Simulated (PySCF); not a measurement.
Stepwise substitution at one centre (Ga OCH3-C2H5). Gas-phase values, no solvent. One relaxed conformer stands for each flexible species; it need not be the lowest. Strings in code marks are SMILES.

The T1 excitation (TDA) from two functionals at the same geometries (PBE0-D3(BJ)/def2-SVP), both in PySCF: PBE-D3(BJ)/def2-TZVP and ωB97X-D3(BJ)/def2-TZVP. Excitations are Tamm–Dancoff values on a coarser integration grid. The basis has no diffuse functions, so Rydberg states are missing or too high.

```json
[
 {"species": "0 of 3 OCH3 replaced by C2H5 (`C[O][Ga]([O]C)[O]C`)", "PBE-D3(BJ)/def2-TZVP (eV)": "4.41", "ωB97X-D3(BJ)/def2-TZVP (eV)": "5.90"},
 {"species": "1 of 3 OCH3 replaced by C2H5", "PBE-D3(BJ)/def2-TZVP (eV)": "4.80", "ωB97X-D3(BJ)/def2-TZVP (eV)": "6.26"},
 {"species": "2 of 3 OCH3 replaced by C2H5", "PBE-D3(BJ)/def2-TZVP (eV)": "4.48", "ωB97X-D3(BJ)/def2-TZVP (eV)": "5.38"},
 {"species": "3 of 3 OCH3 replaced by C2H5 (`C[CH2][Ga]([CH2]C)[CH2]C`)", "PBE-D3(BJ)/def2-TZVP (eV)": "4.14", "ωB97X-D3(BJ)/def2-TZVP (eV)": "4.96"}
]
```

Over these rows, drawn at random from the members with no instability flagged (it was tested for open shells, ions and some series alone), PBE minus ωB97X-D3(BJ): mean -1.17 eV, from -1.49 eV to -0.82 eV.
